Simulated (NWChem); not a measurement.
```csv
,SMILES,formula,geometry optimised at
A,CC#[N]->[CuH],C2H4CuN,PBE0/def2-SVP
B,[F][Ga]([Br])[OH],GaHOBrF,PBE0/def2-SVP
C,C[O][Au]<-[OH2],CH5AuO2,PBE0/def2-SVP
D,[CH]1=NC=[N][GeH2]1,C2H4GeN2,PBE0/def2-SVP
```

Q: Rank by dipole moment, lowest first, as NWChem gives it at MN15-L/def2-SVP; def2 core potentials past Kr. Flexible species stand in one conformer each, which need not be the lowest.

A: B (1.18 D), D (2.23 D), C (5.92 D), A (8.53 D)
